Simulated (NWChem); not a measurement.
|  | SMILES | formula | geometry optimised at |
|---|---|---|---|
| A | [F][Ga]([Cl])[Cl] | GaCl2F | PBE0/def2-SVP |
| B | [OH][Al]([F])[OH] | AlH2O2F | B3LYP/6-31G* (spherical d) |
| C | [NH2][Sn][Cl] | SnNH2Cl, singlet | PBE-D3(BJ)/def2-SVP |
| D | [Br][Ga]([Br])[F] | GaBr2F | PBE-D3(BJ)/def2-SVP |

Task: Rank by dipole moment, lowest first, as NWChem gives it at Hartree-Fock/def2-TZVPP; def2 core potentials past Kr. Flexible species stand in one conformer each, which need not be the lowest.

Result: A (0.87 D), D (1.20 D), B (1.94 D), C (3.51 D)
